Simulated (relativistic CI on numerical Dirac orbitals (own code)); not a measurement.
## Inner-shell lines of Er XXXVIII

Calculated at this level of theory: Dirac-Coulomb-Breit CI, separate exchange-only KLI orbitals for each configuration, model QED (radiative potential, 1s self-energy scaled to tabulated hydrogen-like ionisation energies), unscaled Slater integrals (own radial code, finite nucleus).

Configurations in the expansion (outside the closed core 2s2 2p6 3s2 3p6 3d10): 1s2 4s2 4p, 1s 4s2 4p2, 1s 4s2 4p 5p, 1s2 4s 4p2, 1s 4s 4p3, 1s 4s 4p2 5p. Levels of other configurations are missing.

The table holds the strongest lines. The upper levels have an inner-shell vacancy. Auger decay, open to those above the ionisation limit, is not computed, and radiative decays to configurations outside the model are missing too. Absolute energies can be off by a few tenths of a per cent, so close lines can change order. LS names give the leading component, which can be well under half, for lower levels too. Brackets number the levels in order of energy.

| E (eV) | Upper | Lower | A (s⁻¹) | gA (s⁻¹) |
| --- | --- | --- | --- | --- |
| 57417.7 | 1s 4s 4p3 4P°_5/2 [18] | 1s2 4s 4p2 2D_5/2 [5] | 2.00e+14 | 1.20e+15 |
| 57422.3 | 1s 4s2 4p2 4P_1/2 [11] | 1s2 4s2 4p 2P°_1/2 [1] | 6.29e+14 | 1.26e+15 |
| 57423.5 | 1s 4s2 4p2 2D_5/2 [14] | 1s2 4s2 4p 2P°_3/2 [2] | 4.06e+14 | 2.43e+15 |
| 57425.0 | 1s 4s 4p3 4S°_3/2 [20] | 1s2 4s 4p2 2D_5/2 [5] | 5.94e+14 | 2.38e+15 |
| 57425.0 | 1s 4s 4p3 2P°_3/2 [22] | 1s2 4s 4p2 2D_3/2 [6] | 3.86e+14 | 1.55e+15 |
| 57426.7 | 1s 4s 4p3 4P°_5/2 [18] | 1s2 4s 4p2 4P_3/2 [4] | 2.71e+14 | 1.62e+15 |
| 57484.4 | 1s 4s 4p3 4S°_3/2 [20] | 1s2 4s 4p2 4P_1/2 [3] | 9.28e+14 | 3.71e+15 |
| 57484.7 | 1s 4s2 4p2 2P_1/2 [13] | 1s2 4s2 4p 2P°_1/2 [1] | 9.37e+14 | 1.87e+15 |
| 57485.1 | 1s 4s 4p3 4D°_7/2 [25] | 1s2 4s 4p2 2D_5/2 [5] | 3.24e+14 | 2.60e+15 |
| 57485.1 | 1s 4s 4p3 6S°_5/2 [23] | 1s2 4s 4p2 4P_3/2 [4] | 2.94e+14 | 1.76e+15 |
| 57486.9 | 1s 4s 4p3 4P°_3/2 [28] | 1s2 4s 4p2 2D_3/2 [6] | 3.32e+14 | 1.33e+15 |
| 57487.8 | 1s 4s2 4p2 4P_5/2 [16] | 1s2 4s2 4p 2P°_3/2 [2] | 2.63e+14 | 1.58e+15 |
| 57489.6 | 1s 4s 4p3 2S°_1/2 [29] | 1s2 4s 4p2 2D_3/2 [6] | 7.44e+14 | 1.49e+15 |
| 57489.7 | 1s 4s2 4p2 2D_3/2 [15] | 1s2 4s2 4p 2P°_1/2 [1] | 8.48e+14 | 3.39e+15 |
| 57491.2 | 1s 4s2 4p2 2P_3/2 [17] | 1s2 4s2 4p 2P°_3/2 [2] | 1.34e+15 | 5.35e+15 |
| 57491.3 | 1s 4s 4p3 4S°_3/2 [24] | 1s2 4s 4p2 4P_3/2 [4] | 1.02e+15 | 4.09e+15 |
| 57491.6 | 1s 4s 4p3 4S°_3/2 [30] | 1s2 4s 4p2 2D_3/2 [6] | 3.28e+14 | 1.31e+15 |
| 57492.8 | 1s 4s 4p3 2D°_5/2 [26] | 1s2 4s 4p2 2D_5/2 [5] | 1.01e+15 | 6.03e+15 |
| 57493.7 | 1s 4s 4p3 2D°_3/2 [32] | 1s2 4s 4p2 2D_3/2 [6] | 4.76e+14 | 1.90e+15 |
| 57496.4 | 1s 4s 4p3 4D°_1/2 [21] | 1s2 4s 4p2 4P_1/2 [3] | 8.02e+14 | 1.60e+15 |
| 57498.4 | 1s 4s2 4p2 2S_1/2 [19] | 1s2 4s2 4p 2P°_3/2 [2] | 6.86e+14 | 1.37e+15 |
| 57500.1 | 1s 4s 4p3 4P°_3/2 [28] | 1s2 4s 4p2 2D_5/2 [5] | 2.84e+14 | 1.14e+15 |
| 57503.7 | 1s 4s 4p3 4P°_1/2 [27] | 1s2 4s 4p2 4P_3/2 [4] | 5.95e+14 | 1.19e+15 |
| 57504.8 | 1s 4s 4p3 4S°_3/2 [30] | 1s2 4s 4p2 2D_5/2 [5] | 3.78e+14 | 1.51e+15 |
| 58117.9 | 1s 4s 4p2 5p 4D°_7/2 [67] | 1s2 4s 4p2 2D_5/2 [5] | 1.72e+14 | 1.37e+15 |
| 58148.1 | 1s 4s 4p2 5p 4P°_3/2 [60] | 1s2 4s 4p2 4P_1/2 [3] | 3.04e+14 | 1.22e+15 |
| 58149.8 | 1s 4s 4p2 5p 4P°_5/2 [85] | 1s2 4s 4p2 2D_5/2 [5] | 1.98e+14 | 1.19e+15 |
| 58150.9 | 1s 4s 4p2 5p 4D°_7/2 [87] | 1s2 4s 4p2 2D_5/2 [5] | 2.25e+14 | 1.80e+15 |
| 58151.4 | 1s 4s 4p2 5p 4D°_5/2 [80] | 1s2 4s 4p2 4P_3/2 [4] | 2.79e+14 | 1.67e+15 |
| 58152.8 | 1s 4s 4p2 5p 2P°_3/2 [88] | 1s2 4s 4p2 2D_5/2 [5] | 3.65e+14 | 1.46e+15 |
| 58154.0 | 1s 4s2 4p 5p 2D_3/2 [44] | 1s2 4s2 4p 2P°_1/2 [1] | 3.47e+14 | 1.39e+15 |
| 58155.3 | 1s 4s 4p2 5p 4D°_7/2 [89] | 1s2 4s 4p2 2D_5/2 [5] | 1.90e+14 | 1.52e+15 |
| 58155.4 | 1s 4s 4p2 5p 2D°_5/2 [99] | 1s2 4s 4p2 2D_3/2 [6] | 2.12e+14 | 1.27e+15 |
| 58156.3 | 1s 4s2 4p 5p 2D_5/2 [55] | 1s2 4s2 4p 2P°_3/2 [2] | 4.25e+14 | 2.55e+15 |
| 58158.0 | 1s 4s 4p2 5p 2D°_5/2 [90] | 1s2 4s 4p2 2D_5/2 [5] | 1.84e+14 | 1.10e+15 |

Cost: the run behind this took 0.49 s (wall time) on one thread (processor not recorded).
